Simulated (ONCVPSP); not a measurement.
**What one change does to a pseudopotential (Cm, ONCV)**

* Element: Cm (Z = 96)
* Generator: ONCVPSP 4.0.1
* Type: optimised norm-conserving Vanderbilt (ONCV)
* Functional: PBEsol
* Relativity: scalar-relativistic
* Frozen core: [Xe] 4f14 5d10 6s2
* Valence charge: 16
* Reference configuration: 5f7 6p6 6d1 7s2
* Partial waves: 7s: rc 3.45 bohr, ncon 5, nbas 9, qcut 1.5 1/bohr, 2 projectors, debl 3.2 Ha; 6p: rc 1.60 bohr, ncon 5, nbas 9, qcut 5.5 1/bohr, 2 projectors, debl 3.4 Ha; 6d: rc 3.95 bohr, ncon 4, nbas 7, qcut 3.3 1/bohr, 2 projectors, debl 3.1 Ha; 5f: rc 1.60 bohr, ncon 5, nbas 10, qcut 12.8 1/bohr, 2 projectors, debl 0.3 Ha
* Local potential: polynomial inside 1.40 bohr (lpopt 5, dvloc0 4 Ha)
* Core correction: Teter function, fcfact 5, rcfact 1.15

All-electron outer shells of the reference configuration (PBEsol, scalar-relativistic, ld1.x):

```json
{"shell": "6s", "level (eV)": "-56.11", "outermost node (bohr)": "0.72", "outermost maximum (bohr)": "1.23"}
{"shell": "6p", "level (eV)": "-25.98", "outermost node (bohr)": "0.82", "outermost maximum (bohr)": "1.49"}
{"shell": "5f", "level (eV)": "-6.81", "outermost node (bohr)": "0.40", "outermost maximum (bohr)": "0.91"}
{"shell": "7s", "level (eV)": "-4.56", "outermost node (bohr)": "1.60", "outermost maximum (bohr)": "3.23"}
{"shell": "6d", "level (eV)": "-2.03", "outermost node (bohr)": "0.98", "outermost maximum (bohr)": "2.25"}
```

Change: local potential polynomial inside 1.40 bohr (lpopt 5, dvloc0 -0.5 Ha).

Cutoffs: the cutoffs (Ha) at which the residual kinetic energy of the hardest occupied pseudo-wave falls to 1 and 0.1 mHa per electron; they do not see the model core or the augmentation charge, which bear on the density cutoff. Errors are all-electron minus pseudo energies relative to the spin-unpolarised reference configuration.

What does the change do?

The potential gets neither clearly harder nor softer (56 Ha and 63 Ha → 56 Ha and 63 Ha); both files keep a bound ghost (s); the lowest positive-energy flag moves from s at 84.7 eV to d at 45.3 eV; the errors of the 3 common tests hardly move.

```csv
quantity,base,changed
"cutoff, loose",56 Ha,56 Ha
"cutoff, tight",63 Ha,63 Ha
bound ghosts,s,s
GHOST(+) flags under 300 eV,"s at 84.7 eV, d at 87.2 eV, p at 188.9 eV","d at 45.3 eV, s at 56.5 eV, p at 125.2 eV"
tests with a reliable result,3 of 4,3 of 4
"error for 5f7 6p6 6d1 7s1, meV [ΔE 7.18 eV]",-6.3,-5.7
"error for 5f7 6p6 6d1 7s0, meV [ΔE 19.99 eV]",-32,-30
"error for 5f7 6p6 6d1.5 7s1.5, meV [ΔE 1.28 eV]",+0.9,+0.9
s: phases at 3.50 bohr within 0.05 rad from the reference energy up to (Ha; the scan ends near 5),1.0,0.9
p: phases at 1.63 bohr within 0.05 rad from the reference energy up to (Ha; the scan ends near 5),to the end of the scan,4.3
d: phases at 4.02 bohr within 0.05 rad from the reference energy up to (Ha; the scan ends near 5),0.4,0.5
f: phases at 1.63 bohr within 0.05 rad from the reference energy up to (Ha; the scan ends near 5),to the end of the scan,to the end of the scan
"rms error of d²Exc/dni dnj with the model core, mHa",2.54,2.54
```

 A true bound ghost makes a file unfit for plane-wave use even where its test errors are small: the radial tests pick states by their node count and pass the ghost by.

Run times: of two timed runs behind this, the shorter took 9.2 s of wall time and the longer 9.8 s, on one thread (processor not recorded).
